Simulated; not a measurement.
Initial-state core-level shifts of the californium ion Cf3+ when its valence configuration changes from [Rn] 5f9. Method: scalar-relativistic Kohn-Sham, PBE, spin-polarised, spherical densities, point nucleus; open shells are filled with parallel spins first (spin-orbit coupling, left out, can overturn this in heavy ions); computed with a radial shooting solver on a logarithmic mesh with Libxc functionals. Shifts are changes of the shell-averaged eigenvalues in eV (positive: less bound).

valence           2s       2p       5d       6s
5f8.5 6d0.5   -2.857   -2.850   -2.727   -1.835
5f8.5 7s0.5   -3.867   -3.860   -3.718   -2.832
5f8 7s1       -7.887   -7.874   -7.545   -5.697
5f7 7s2      -16.437  -16.407  -15.575  -11.639
5f7 6d2      -11.839  -11.806  -11.120   -7.242
5f8 7p1       -9.413   -9.398   -9.064   -7.209
5f8 6d1       -5.786   -5.771   -5.494   -3.655

Time and hardware: 8 timed runs behind this took 0.44 to 0.51 s of wall time each (median 0.45 s), on one thread (processor not recorded).
